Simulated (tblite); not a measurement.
Question: Write Cartesian coordinates for `CC(=O)[C@@H]1[CH]CCC1` [radical] as optimised with GFN2-xTB. (Doublet state.)

Answer: 
```xyz
19
C7H11O angstrom
C      2.433    0.926   -0.356
C      1.110    0.785    0.357
O      0.582    1.695    0.953
C      0.484   -0.609    0.227
C     -0.257   -0.367   -1.022
C     -1.701   -0.162   -0.775
C     -1.832   -0.141    0.754
C     -0.598   -0.889    1.270
H      3.214    0.539    0.299
H      2.641    1.974   -0.556
H      2.453    0.357   -1.281
H      1.267   -1.368    0.175
H      0.196   -0.273   -1.991
H     -2.273   -0.994   -1.210
H     -2.085    0.752   -1.240
H     -2.759   -0.597    1.097
H     -1.798    0.888    1.107
H     -0.302   -0.543    2.259
H     -0.784   -1.963    1.313
```

Orientation and origin are arbitrary. Atoms count from 1 in this order. The C–C distances run from 1.473 Å (C4–C5, drawn single) to 1.535 Å (C6–C7, drawn single), a spread of 0.062 Å. Of the pairs four or more bonds apart, O3···H17 is among the closest relative to their van der Waals radii: 2.52 Å, 93 % of the sum of Bondi's values. The 5-membered ring C4–C5–C6–C7–C8 has internal angles of 104.5° to 111.9°; it is puckered, 0.13 Å rms from its mean plane, widest ring torsion 31°. C2 (carbon bonded to 2 C and O) is planar (angles 123.2°, 123.1° and 113.7°, sum 360.0°, 0.01 Å off the plane of its three neighbours).

Bonds between heavy atoms (Å): C1–C2 1.510, C2=O3 1.209, C2–C4 1.533, C4–C5 1.473, C5–C6 1.479, C6–C7 1.535, C7–C8 1.532, C4–C8 1.529.

Computed geometry: GFN2-xTB, gas phase. This method treats the open shell by occupation alone, without spin polarisation.

Point group: C1 (no symmetry element, even within 0.4 Å). Its GFN2-xTB frequencies are all real (lowest 68 cm⁻¹). Torsions: C1–C2–C4–C5 -88°, C2–C4–C5–C6 -103°, C4–C5–C6–C7 6°, C5–C6–C7–C8 -23°, C6–C7–C8–C4 31°. 3 starts were optimised and ended at 0.00, 0.43 and 3.62 kcal/mol (GFN2-xTB); the lowest of these is shown.

One conformer stands for the species.

Wall time of the runs with 19 atoms in the input: GFN2-xTB harmonic vibrations run, 1.8 s; GFN2-xTB geometry optimisation, 2.2 s. They ran on one thread of Intel Xeon at 2.5 GHz. Each time covers all that its run computed. The hosts were shared with other jobs.
